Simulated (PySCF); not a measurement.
Several orderings of computed values.

Each SMILES stands for a single optimised conformer of the isolated species, non-relativistic unless stated. Electronic properties by PySCF.

The conformers computed, where there is a choice (atom-mapped SMILES and torsion angles):
- `[CH:1]#[C:2][P@@H+:3]([CH3:4])[CH2:5][CH:6]=[CH2:7]`: C2–P3–C5–C6 174°, P3–C5–C6–C7 115°
- `[O:1]=[C:2]([Cl:3])/[CH:4]=[CH:5]/[SiH3:6]`: O1–C2–C4–C5 0°
- `[CH3:1][Si@@:2]1([PH2:3])[CH2:4][C@H:5]1[F:6]`: H–P3–Si2–C1 165°, H–P3–Si2–C1 73°
- `[CH2:1]=[N:2][CH2:3][SiH2:4][Si@H:5]([OH:6])[C:7]#[N:8]`: C1–N2–C3–Si4 -113°, N2–C3–Si4–Si5 -45°, C3–Si4–Si5–O6 18°, H–O6–Si5–Si4 1°
- `[CH2:1]=[C:2]([CH3:3])/[C:4]([F:5])=[CH:6]/[C:7]([NH2:8])=[O:9]`: C1–C2–C4–F5 0°, C4–C6–C7–N8 0°, H–N8–C7–C6 180°, H–N8–C7–C6 0°
- `[O:1]=[C:2]([SiH3:3])/[CH:4]=[CH:5]\[Cl:6]`: O1–C2–C4–C5 179°

**Question.** Rank by HOMO energy, lowest first (CAM-B3LYP/def2-SVPD at GFN2-xTB geometries).
A. `FC1=CC=C2N=COC2=C1`
B. `C[PH+]1C=CCC=C1`
C. `Fc1nc2ccccc2o1`
D. `N#C[C@@]12C=C[C@@H]1[C@H](F)C2=O`
E. `Fc1cccc2oncc12`
F. `[P@@H+](CC=C)(C)C#C`

**Answer.** B (-13.73 eV), F (-13.25 eV), D (-9.24 eV), E (-8.59 eV), C (-8.40 eV), A (-8.28 eV).

**Question.** Rank by lowest triplet excitation (Tamm–Dancoff), lowest first (TDA CAM-B3LYP/def2-SVPD at GFN2-xTB geometries).
A. `C[PH+]1C=CCC=C1`
B. `Fc1cccc2oncc12`
C. `N#C[C@@]12C=C[C@@H]1[C@H](F)C2=O`
D. `Fc1nc2ccccc2o1`

**Answer.** C (3.41 eV), B (3.68 eV), D (3.98 eV), A (4.32 eV).

**Question.** Rank by electronic spatial extent ⟨r²⟩ about the centre of nuclear charge, lowest first (CAM-B3LYP/def2-SVPD at GFN2-xTB geometries).
A. `FC1=NC2=CC=CC=C2O1`
B. `Fc1cccc2oncc12`
C. `C#C[P@@H+](C)CC=C`
D. `C1=C[PH+](C=CC1)C`

**Answer.** D (899 bohr²), C (1154 bohr²), B (1191 bohr²), A (1279 bohr²).

**Question.** Give the two extremes of that set in Å².

**Answer.** `C[PH+]1C=CCC=C1`: 252 Å²; `Fc1nc2ccccc2o1`: 358 Å².

**Question.** Rank by dipole moment, lowest first (PBE0/def2-SVPD at GFN2-xTB geometries).
A. `C[Si@@]1(P)C[C@H]1F`
B. `O=C(Cl)/C=C/[SiH3]`
C. `CC(=C)/C(=C/C(=O)N)F`
D. `O=C([SiH3])/C=C\Cl`
E. `C=NC[SiH2][Si@H](O)C#N`

**Answer.** A (2.03 D), D (2.91 D), B (3.36 D), C (3.79 D), E (6.53 D).

**Question.** Rank by HOMO–LUMO gap, lowest first (CAM-B3LYP/def2-SVPD at GFN2-xTB geometries).
A. `C[PH+]1C=CCC=C1`
B. `N#C[C@@]12C=C[C@@H]1[C@H](F)C2=O`
C. `n1cc2c(cccc2F)o1`
D. `C([P@@H+](C#C)C)C=C`
E. `FC1=NC2=CC=CC=C2O1`

**Answer.** C (8.11 eV), B (8.35 eV), E (8.50 eV), D (9.15 eV), A (9.58 eV).

**Question.** Give the two extremes of that set in kcal/mol.

**Answer.** `Fc1cccc2oncc12`: 187 kcal/mol; `C[PH+]1C=CCC=C1`: 221 kcal/mol.

**Question.** Rank by smallest rotational constant, lowest first (GFN2-xTB).
A. `C[Si@@]1(P)C[C@H]1F`
B. `C#C[P@@H+](C)CC=C`
C. `Fc1cccc2oncc12`
D. `Fc1nc2ccccc2o1`
E. `C[PH+]1C=CCC=C1`
F. `C(/C(=C)C)(F)=C\C(=O)N`

**Answer.** F (0.753 GHz), D (0.824 GHz), C (0.893 GHz), B (1.018 GHz), A (1.163 GHz), E (1.406 GHz).

**Question.** By how much do the two ends of that ranking differ?

**Answer.** By 0.653 GHz, between `C[PH+]1C=CCC=C1` and `C=C(C)/C(F)=C/C(N)=O`.

Wall times: TDDFT PBE0/def2-SVPD (5 runs, 11 to 17 atoms), 23 s to 2 min each; TDDFT CAM-B3LYP/def2-SVPD (6 runs, 14 to 17 atoms), 50 s to 2 min each. They ran on one thread of various Arm Neoverse and Intel Xeon processors (where recorded). The times give a sense of scale, and aren't a controlled comparison. Some hosts were shared with other jobs, which can slow a run.
